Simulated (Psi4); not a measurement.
C$_{3}$H$_{5}$ClF$_{2}$ (SMILES FC(F)CCCl), singlet, at a GFN2-xTB geometry.

Psi4 was given this input:
```
memory 2 GB

molecule mol {
0 1
F    -2.181313   -1.029731    0.120049
C    -1.107213   -0.224595    0.296138
F    -1.186868    0.237816    1.568625
C     0.182444   -1.007911    0.092842
C     1.403855   -0.110394    0.197793
Cl    1.445068    1.061584   -1.151392
H    -1.210774    0.634903   -0.382478
H     0.236262   -1.780263    0.863889
H     0.137136   -1.488475   -0.885402
H     2.320719   -0.694762    0.136223
H     1.389604    0.466295    1.122721
}

set {
  basis def2-svpd
  reference rhf
  freeze_core true
}

energy('mp2')
print_variables()
```

Question: What does this run give for the MP2 correlation energy, total energy?

Answer: 
MP2 correlation energy: -0.9672 Eh
total energy: -775.4998 Eh

Question: Roughly what does it cost on one core?

Answer: very roughly 10 core-seconds.
